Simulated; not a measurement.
The numbers below are computed, except where a source is named.
Q: Bk IV, 94 electrons, occupied as [Rn] 5f7 7s1 (not the ground configuration). Level of theory: scalar-relativistic Kohn-Sham, r2SCAN, spin-unpolarised, spherical densities, finite nucleus; meta-GGA in the generalised Kohn-Sham scheme; Fermi nuclear charge, rms radius 5.82 fm (estimated from 0.836 A^(1/3) + 0.57 fm) (a radial shooting solver on a logarithmic mesh with Libxc functionals). Some entries of the table are withheld. Estimate them.

| orbital | occ. | eigenvalue (eV) | r(max) (bohr) | <r> (bohr) |
|---|---|---|---|---|
| 1s | 2 | -132239.0 | 0.007358 | 0.01260 |
| 2s | 2 | -25309.29 | 0.04442 | (1) |
| 2p | 6 | -20625.79 | 0.03857 | 0.04999 |
| 3s | 2 | -6542.051 | 0.1261 | 0.1364 |
| 3p | 6 | -5253.994 | 0.1302 | 0.1419 |
| 3d | 10 | -4221.895 | 0.1069 | 0.1295 |
| 4s | 2 | -1754.042 | 0.2802 | 0.2937 |
| 4p | 6 | -1332.886 | 0.3018 | 0.3184 |
| 4d | 10 | -937.9505 | 0.3045 | 0.3296 |
| 4f | 14 | (2) | 0.2624 | 0.3215 |
| 5s | 2 | -427.6368 | 0.5754 | 0.6027 |
| 5p | 6 | -294.4820 | 0.6408 | 0.6794 |
| 5d | 10 | -160.8180 | 0.7157 | 0.7857 |
| 6s | 2 | -89.3331 | 1.203 | 1.303 |
| 6p | 6 | -56.0669 | 1.431 | 1.586 |
| 5f | 7 | -38.1794 | 0.8796 | 1.117 |
| 7s | 1 | -25.1546 | 2.774 | 2.990 |

A: 
(1) 2s <r> (bohr): 0.05283
(2) 4f eigenvalue (eV): -531.7054

The calculation behind this took 0.18 s on one thread (processor not recorded).
